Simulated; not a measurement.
## Worked example: the interaction energy

The pair of CH3Cl (SMILES CCl, atoms 1–5) and AlSi2H7O3 (SMILES [SiH3]O[Al](O)O[SiH3], atoms 6–18), both closed shells, in one local arrangement (a lower one may exist), relaxed at PBE0-D4/def2-TZVP:

| atom | x (Å) | y (Å) | z (Å) |
| --- | --- | --- | --- |
| C1 | -0.5894 | 0.2914 | -2.2237 |
| Cl2 | -1.9614 | 0.0216 | -1.1069 |
| H3 | -1.0147 | 0.4697 | -3.2071 |
| H4 | 0.0263 | -0.6038 | -2.2119 |
| H5 | -0.0415 | 1.1563 | -1.8606 |
| Si6 | 0.4778 | 2.7546 | 1.0077 |
| O7 | 0.1483 | 1.1760 | 0.9201 |
| Al8 | -0.7244 | -0.2711 | 1.0107 |
| O9 | -2.0494 | -0.3479 | 2.0652 |
| O10 | 0.1221 | -1.6801 | 0.5975 |
| Si11 | 1.2791 | -2.6577 | 0.0427 |
| H12 | 1.8395 | 2.9731 | 1.5649 |
| H13 | -0.5069 | 3.4858 | 1.8499 |
| H14 | 0.4405 | 3.3469 | -0.3636 |
| H15 | -2.4050 | -1.1786 | 2.3737 |
| H16 | 1.4201 | -2.5032 | -1.4376 |
| H17 | 2.5995 | -2.3541 | 0.6586 |
| H18 | 0.9394 | -4.0788 | 0.3201 |

Both fragments are computed in the basis of the whole pair.

Basis: def2-TZVPPD and def2-QZVPPD; cores frozen in the correlated methods.

Energies in eV:

| quantity | pair | first fragment | second fragment |
| --- | --- | --- | --- |
| Hartree–Fock, triple zeta (X = 3) | -42123.85323 | -13582.34101 | -28541.11078 |
| Hartree–Fock, quadruple zeta (X = 4) | -42125.25080 | -13582.72510 | -28542.11830 |
| MP2 correlation, X = 3 | -38.71373 | -10.25529 | -28.21888 |
| MP2 correlation, X = 4 | -41.64266 | -11.03222 | -30.33786 |
| CCSD(T) correlation, X = 3 | -42.20191 | -11.53505 | -30.42942 |

Problem. Work out the interaction energy at the basis limit: extrapolate Hartree–Fock as E(X) = E∞ + A exp(−7.88 √X) and the MP2 correlation as E(X) = E∞ + B X^−2.97 (the exponents that Neese and Valeev fitted for def2-TZVPP and QZVPP, reused here for the diffuse sets), then add CCSD(T) − MP2 in triple zeta.

Solution. Each step is linear, so take the differences first (pair − first fragment − second fragment): Hartree–Fock -0.40144 (X = 3) and -0.40740 (X = 4); MP2 correlation -0.23956 and -0.27258; CCSD(T) correlation -0.23744.
Two points give E∞ = E(4) + w [E(4) − E(3)], with w = 1/(exp(7.88 (2 − √3)) − 1) = 0.1377 for Hartree–Fock and w = 1/((4/3)^2.97 − 1) = 0.7407 for the correlation.
Hartree–Fock: -0.40740 + 0.1377 × (-0.00596) = -0.4082 eV.
MP2 correlation: -0.27258 + 0.7407 × (-0.03302) = -0.2970 eV.
CCSD(T) − MP2: -0.23744 − (-0.23956) = 0.0021 eV.
Sum: -0.4082 + (-0.2970) + 0.0021 = -0.7031 eV, or -16.21 kcal/mol. Plain CCSD(T) in triple zeta gives -0.6389 eV, so the larger basis shifts the result by -0.0642 eV.

The T1 diagnostic stays at or below 0.013.

For scale, one of the runs: CCSD(T)/def2-TZVPPD, 522 basis functions, launched by `dft run in.yaml --threads 4 --pin off --events-out ev --progress --plain --max-ram 66560MiB --backend cuda --devices 0, --max-vram 37GiB`. The run took 31 s on 4 CPU threads and a share of one NVIDIA H100 (shared host), with 3 GiB of host memory at its peak.
